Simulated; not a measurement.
Results of a calculation; reference values are marked as such.
Po68+, configuration [Ne] 3s2 3p4.

Level of theory: Dirac Kohn-Sham, LB94 model potential, spin-unpolarised, spherical densities, finite nucleus; open shells fill j = l - 1/2 first; Fermi nuclear charge, rms radius 5.5628 fm (a radial shooting solver on a logarithmic mesh with Libxc functionals).

Energy parts (eV):
kinetic: 556297.46
electron-nucleus: -1047434.99
Hartree: 41807.22
(The LB94 potential has no energy functional, so no total or exchange-correlation energy is given.)

Orbitals (lengths in bohr, moments of r in powers of bohr; r(max) is where P^2 peaks):
orbital  occ.  eigenvalue (eV)    r(max)
1s1/2       2        -99168.91  0.009473
2s1/2       2        -22502.38   0.05520
2p1/2       2        -21929.85   0.04014
2p3/2       4        -19409.45   0.04801
3s1/2       2        -8980.357    0.1495
3p1/2       2        -8767.540    0.1381
3p3/2       2        -8097.797    0.1521

The highest occupied level is 3p3/2 at -8097.8 eV. Summed over all electrons, <r^2> = 0.2017 bohr^2, which gives a Langevin (diamagnetic) susceptibility term of -0.16 x 10^-6 cm^3/mol. The density falls to 0.001 e/bohr^3 at r = 0.49 bohr. For comparison, the ionisation energy in NIST's Atomic Spectra Database is 8100 eV (theoretical). In exact Kohn-Sham theory the highest level is minus the ionisation energy; the functional's error, spin-orbit coupling or QED terms that a run lacks, the filling of open shells and the uncertainty of a tabulated value can all part the two. The electron density at the nucleus is 3.211e+06 e/bohr^3.

Beside tabulated values, note that spin-unpolarised runs miss the spin-polarisation part of the exchange energy of open shells.

Cost: the run behind this took 0.04 s (wall time) on one thread (processor not recorded).
